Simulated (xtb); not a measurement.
C₆H₁₄AlO₂ (SMILES CC(C)[O][Al][O]C(C)C), doublet, at a GFN2-xTB geometry (such geometries of metal compounds can be far from the true shape) (the spin is typed, not shown lowest). Base run: GFN1-xTB run with xtb 6.7.1.

Geometry (Å):
```xyz
23

Al    -0.0649     0.0730    -0.0216
O     -0.7417    -0.0680     1.4896
C     -1.3447    -0.2454     2.7456
C     -0.7859    -1.5006     3.4102
C     -2.8591    -0.3346     2.5803
H     -1.0983     0.6313     3.3619
H     -1.0183    -2.3711     2.8007
H     -1.2183    -1.6299     4.3994
H      0.2947    -1.4203     3.5017
H     -3.2305     0.5621     2.0897
H     -3.1094    -1.1955     1.9642
H     -3.3410    -0.4356     3.5499
O      0.6541     0.5340    -1.4473
C      1.3111     0.8683    -2.6428
C      1.0303    -0.1988    -3.6972
C      2.8085     1.0112    -2.3854
H      0.9090     1.8323    -2.9866
H      1.4197    -1.1570    -3.3601
H      1.5010     0.0674    -4.6405
H     -0.0422    -0.2948    -3.8490
H      2.9815     1.7637    -1.6196
H      3.2115     0.0629    -2.0365
H      3.3232     1.3057    -3.2969
```
Charge 0, spin multiplicity 2.
All else is at xtb's defaults.
Base energy -31.01279 Eh.

Each row names what was changed in the base input (with any setting that the change needs).

```json
[
 {"change": "base", "ΔE vs base (kcal/mol)": "0.000", "SCF cycles": "9", "dipole (D)": "0.09"},
 {"change": "charge = 1; multiplicity = 3", "ΔE vs base (kcal/mol)": "329.2", "SCF cycles": "18", "dipole (D)": "-"},
 {"change": "charge = 1; multiplicity = 1", "ΔE vs base (kcal/mol)": "282.3", "SCF cycles": "12", "dipole (D)": "-"},
 {"change": "charge = 2; multiplicity = 2", "ΔE vs base (kcal/mol)": "714.0", "SCF cycles": "19", "dipole (D)": "-"},
 {"change": "charge = 0; multiplicity = 4", "ΔE vs base (kcal/mol)": "205.1", "SCF cycles": "25", "dipole (D)": "1.57"},
 {"change": "charge = 0; multiplicity = 6", "ΔE vs base (kcal/mol)": "421.1", "SCF cycles": "29", "dipole (D)": "1.79"},
 {"change": "charge = -1; multiplicity = 1", "ΔE vs base (kcal/mol)": "-146.2", "SCF cycles": "9", "dipole (D)": "-"}
]
```

All states are at the same geometry, so the differences are vertical. In GFN-xTB differences between charges lack an empirical shift and aren't ionisation energies, and spin states lack spin polarisation.
